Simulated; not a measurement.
Program: an electronic-structure code.

input.yaml

```yaml
crystal:
  lattice:
    - [7.3, 0.0, 0.0]
    - [3.65, 6.321985, 0.0]
    - [0.0, 0.0, 18.73415]
  atoms:
    - { symbol: "Y", position: [0.0, 0.0, 0.0533785] }
    - { symbol: "Y", position: [0.5, 0.0, 0.0533785] }
    - { symbol: "Y", position: [0.0, 0.5, 0.0533785] }
    - { symbol: "Y", position: [0.5, 0.5, 0.0533785] }
    - { symbol: "Y", position: [-0.16649455, 0.33305634, 0.20216265] }
    - { symbol: "Y", position: [0.33332065, 0.33333777, 0.19859146] }
    - { symbol: "Y", position: [-0.16649752, 0.83350753, 0.20211739] }
    - { symbol: "Y", position: [0.33305753, 0.83350787, 0.20216423] }
    - { symbol: "Y", position: [2.741e-05, 2.429e-05, 0.34447601] }
    - { symbol: "Y", position: [0.50417775, -0.00812682, 0.3537697] }
    - { symbol: "Y", position: [-0.0081051, 0.50415788, 0.35378303] }
    - { symbol: "Y", position: [0.50429466, 0.50428185, 0.35370538] }
    - { symbol: S, position: [0.66673481, 0.66674232, 0.44357707] }
basis:
  ecutwfc: 420.0
kpoints:
  mp_grid: { grid: [3, 3, 1] }
hamiltonian:
  xc: pbe
  dispersion: d3bj
scf:
  occupations: { method: gaussian, width: 0.05 }
  lower_state_search: "off"
  max_iter: 55
neb:
  images: 5
  f_tol: 0.05
  initial_path: idpp
  max_iterations: 8
  spring: 2.0
  constraints: [{ sites: [0, 1, 2, 3] }]
  final_atoms:
    - { symbol: "Y", position: [0.0, 0.0, 0.0533785] }
    - { symbol: "Y", position: [0.5, 0.0, 0.0533785] }
    - { symbol: "Y", position: [0.0, 0.5, 0.0533785] }
    - { symbol: "Y", position: [0.5, 0.5, 0.0533785] }
    - { symbol: "Y", position: [-0.16649455, 0.33305634, 0.20216265] }
    - { symbol: "Y", position: [0.33332065, 0.33333777, 0.19859146] }
    - { symbol: "Y", position: [-0.16649752, 0.83350753, 0.20211739] }
    - { symbol: "Y", position: [0.33305753, 0.83350787, 0.20216423] }
    - { symbol: "Y", position: [2.741e-05, 2.429e-05, 0.34447601] }
    - { symbol: "Y", position: [0.50417775, -0.00812682, 0.3537697] }
    - { symbol: "Y", position: [-0.0081051, 0.50415788, 0.35378303] }
    - { symbol: "Y", position: [0.50429466, 0.50428185, 0.35370538] }
    - { symbol: S, position: [0.66673481, 0.66674232, 0.44357707] }
  order_check: true
```

Launched with:

```bash
$ dft run input.yaml --threads 4 --pin off --max-ram 10240MiB --backend cpu --events-out ev --progress --plain --runs-dir out
```

Problem. What does the program answer?

Solution. The input was rejected before any iteration.

```
Error: invalid value for `neb.final_atoms`: is identical to crystal.atoms — the two endpoints must differ for a path to exist
```

Timing: the PBE-D3(BJ) path search behind this (13 atoms in its input) lasted 0.03 s of wall time on 4 threads of Intel Xeon Platinum 8488C (Sapphire Rapids). The host was shared, and the program was a development build.
